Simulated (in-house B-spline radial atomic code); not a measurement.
Ionisation energies along the 13-electron series, configuration 1s2 2s2 2p6 3s2 3p1/2(1), as differences of self-consistent energies. Dirac energy differences include first-order Breit, QED and recoil terms. NIST's values go from ground level to ground level; the uncertainty of those that are theory runs from under 0.1 % in few-electron ions to several per cent in heavy many-electron ones. Computed with an all-electron radial atomic-structure program (B-spline basis): Dirac-Hartree-Fock, jj configuration that fills j = l - 1/2 first, finite nuclei.

For ions that NIST doesn't list, the configuration is carried over from the isoelectronic series.

| ion | configuration after | ionisation energy (eV) | IE/(q+1)² (eV) | -ε less Coulomb ΔSCF (eV) | Breit and QED recoil part (eV) | tabulated value (eV) | tabulated kind | computed minus tabulated (eV) |
| --- | --- | --- | --- | --- | --- | --- | --- | --- |
| Sg93+ | [Ne] 3s2 | 16828.1 | 1.9045 | 0.67338 | -47.001 | 16800 | tabulated theory | 28 |
| Bh94+ | [Ne] 3s2 | 17264.2 | 1.9129 | 0.6862 | -49.119 | 17300 | tabulated theory | -36 |
| Hs95+ | [Ne] 3s2 | 17710.3 | 1.9217 | 0.69962 | -51.33 | 17700 | tabulated theory | 10 |
| Mt96+ | [Ne] 3s2 | 18166.4 | 1.9308 | 0.71366 | -53.636 | 18200 | tabulated theory | -34 |
| Ds97+ | [Ne] 3s2 | 18633.3 | 1.9402 | 0.72837 | -56.044 | 18600 | tabulated theory | 33 |
| Rg98+ | [Ne] 3s2 | ? | ? | ? | ? | - | - | - |
| Cn99+ | [Ne] 3s2 | ? | ? | ? | ? | - | - | - |
| Fl101+ | [Ne] 3s2 | 20616.4 | 1.9816 | 0.79507 | -66.743 | - | - | - |
| Mc102+ | [Ne] 3s2 | 21143.6 | 1.993 | 0.81401 | -69.7 | - | - | - |
| Lv103+ | [Ne] 3s2 | 21684.4 | 2.0048 | 0.83398 | -72.771 | - | - | - |
| Ts104+ | [Ne] 3s2 | ? | ? | ? | ? | - | - | - |
| Og105+ | [Ne] 3s2 | 22809.7 | 2.0301 | 0.87741 | -79.276 | - | - | - |

Fill in the row of Rg98+.

ionisation energy (eV): 19111.4; IE/(q+1)² (eV): 1.9499; -ε less Coulomb ΔSCF (eV): 0.74383; Breit and QED recoil part (eV): -58.557.

Fill in the row of Cn99+.

ionisation energy (eV): 19600.9; IE/(q+1)² (eV): 1.9601; -ε less Coulomb ΔSCF (eV): 0.76005; Breit and QED recoil part (eV): -61.175.

Fill in the row of Ts104+.

ionisation energy (eV): 22239.5; IE/(q+1)² (eV): 2.0172; -ε less Coulomb ΔSCF (eV): 0.85508; Breit and QED recoil part (eV): -75.963.

Run times: 24 timed runs behind this needed 0.14 to 0.57 s of wall time each (median 0.23 s), on one thread (processor not recorded).
